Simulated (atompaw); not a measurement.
## aluminium: PAW (atompaw) pseudisation with PBEsol, scalar-relativistic reference atom.

Input for atompaw 4.2.0.5:

```
Al 13
GGA-PBESOL scalarrelativistic loggrid 1500 logderivrange -4 5 226
3 3 0 0 0 0
3 0 1
3 1 0
0 0 0
c
c
v
c
v
2
2.20 1.70 1.65 1.75
y
-0.95
n
y
2.9
n
y
0.3
y
0.9
n
bloechl besselshape
bessel
PWSCFOUT
UPFDX 0.0125d0 UPFXMIN -7.d0 UPFZMESH 13.d0
END
```

Command:

```bash
atompaw < Al.input > Al.log
```

Resulting log (summary file):

```
Completed calculations for Al (AE)

 Exchange-correlation type: GGA, Perdew-Burke-Ernzerhof modified (PBEsol)

 Radial integration grid is logarithmic
 r0 =   6.0512684E-04 h =   7.8666489E-03   n =      1500 rmax =   8.0000000E+01

 Scalar relativistic calculation

 AEatom converged in  20 iterations
   nz     =  13.00
   delta  =       8.178525997272E-17

 All Electron Orbital energies:
  n  l      occupancy      energy
  1  0      2.0000000E+00 -1.1237626E+02
  2  0      2.0000000E+00 -9.4402841E+00
  3  0      1.0000000E+00 -1.7382884E+00
  2  1      6.0000000E+00 -6.6254572E+00
  3  1      0.0000000E+00 -1.2598502E+00

 Total energy
   Total                    :     -482.56165384279029

 ---
 Completed calculations for Al (SC)

 Exchange-correlation type: GGA, Perdew-Burke-Ernzerhof modified (PBEsol)

 Radial integration grid is logarithmic
 r0 =   6.0512684E-04 h =   7.8666489E-03   n =      1500 rmax =   8.0000000E+01

 Scalar relativistic calculation

 SCatom converged in   1 iterations
   nz     =  13.00
   delta  =       3.095145036741E-18

 Valence Electron Orbital energies:
  n  l      occupancy      energy
   3  0      1.0000000E+00 -1.7382884E+00
   3  1      0.0000000E+00 -1.2598502E+00

 Total energy
   Total                    :     -482.56165384253416
   Valence                  :      -36.44183007886633

 PAW parameters:
       lmax =            2
         rc =    2.2134867000190201
        irc =         1044
   rc_shape =    1.7072578979609714
    rc_vloc =    1.6543539811720838
    rc_core =    1.7618529891106398
   Vloc: truncated form - Vps(r)=A.sin(qr)/r for r<rc
   Projector type: Bloechl + Gram-Schmidt ortho.
   Bessel compensation charge shape zeroed at   1.7073E+00

 Number of basis functions     6
 No.   n  nodes  l      Energy         Cp coeff         Occ
  1    3    2    0   -0.1738288E+01 -0.5330146E+01  0.1000000E+01
  2  999    3    0   -0.9500000E+00  0.8480048E+01  0.0000000E+00
  3    3    1    1   -0.1259850E+01 -0.3460483E+01  0.0000000E+00
  4  999    2    1    0.2900000E+01 -0.4372414E+01  0.0000000E+00
  5  999    0    2    0.3000000E+00  0.3361434E+01  0.0000000E+00
  6  999    1    2    0.9000000E+00  0.3117209E+02  0.0000000E+00

 Eigenvalues of overlap operator (in the basis of projectors):
    1        6.99452362E-03
    2        1.41644170E-02
    3        2.67166555E-01
    4        1.33552649E+00
    5        1.55902695E+00
    6        5.63524232E+00

 Orbital leakage outside PAW augmentation regions
   orb  is_core?  %out_of_sphere
   1 0    T           0.00
   2 0    T           0.02
   3 0    F          45.43
   2 1    T           0.06
   3 1    F          60.71

 Summary of PAW energies
   Total valence energy     :    -36.44183334611191
   Smooth energy            :      8.33890713069834
   One center               :    -44.78074047681024
   Smooth kinetic           :      0.48656029125279
   Vloc energy              :      0.24498222731825
   Smooth exch-corr         :     -0.77628082999892
   One-center xc            :    -34.17169568930674
```

The run took about 1.2 s on one core of a shared server CPU.
